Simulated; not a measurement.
Values are calculated unless marked as measured or tabulated.
Kinetic energies: the exact non-interacting value of the Kohn-Sham orbitals and orbital-free approximations, in hartree. Species: N3+ [He] 2s2; F7+ [He]; Ne [Ne]; No+ [Rn] 5f14 7s1. Code: a radial shooting solver on a logarithmic mesh with Libxc functionals. Model: non-relativistic Kohn-Sham, PBE, spin-polarised, spherical densities, point nucleus. Every spin shell is full or empty, so the densities are truly spherical. Functionals are evaluated on that one density, not self-consistently.

| functional | N3+ | F7+ | Ne | No+ |
|---|---|---|---|---|
| exact | 51.0416 | 75.3830 | 128.563 | 32788.4 |
| Thomas-Fermi | 45.636 | 68.827 | 117.57 | 31393 |
| TF + vW/9 | 50.735 | 77.203 | 127.61 | 32581 |
| TF + vW/5 | 54.814 | 83.903 | 135.64 | 33531 |
| APBEK | 50.762 | 76.737 | 128.53 | 32807 |
| revAPBEK | 51.160 | 77.408 | 129.14 | 32846 |
| Thakkar | 50.849 | 77.005 | 128.30 | 32515 |
| Pearson | 48.642 | 73.410 | 125.31 | 32539 |
| PG1 | 73.435 | 116.65 | 167.19 | 36494 |
| DePristo-Kress | 50.059 | 77.293 | 128.04 | 32725 |
| Ernzerhof | 51.740 | 80.089 | 128.76 | 32641 |

Cost: 4 timed runs behind this took 0.05 to 0.29 s of wall time each, on one thread (processor not recorded).
